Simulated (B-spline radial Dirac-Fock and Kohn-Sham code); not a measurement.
Level of theory: Dirac-Fock (average of configuration) total-energy differences with a finite nucleus, the Breit interaction including its frequency dependence, and self-energy and vacuum-polarisation corrections; a radial B-spline solver. Free neutral atoms.

Task: Order these X-ray lines by photon energy, lowest first.
A. Os Lα1
B. Es Lα1
C. Cu Kα1
D. Re Lβ6
E. Ra Lα1
F. Er Lβ7

Result: C (8047.2 eV), F (8297.4 eV), A (8911.1 eV), D (9904.2 eV), E (12336.8 eV), B (16012.1 eV).

Values without a named source are computed, but for edge energies of neutral atoms, which are taken from tables.
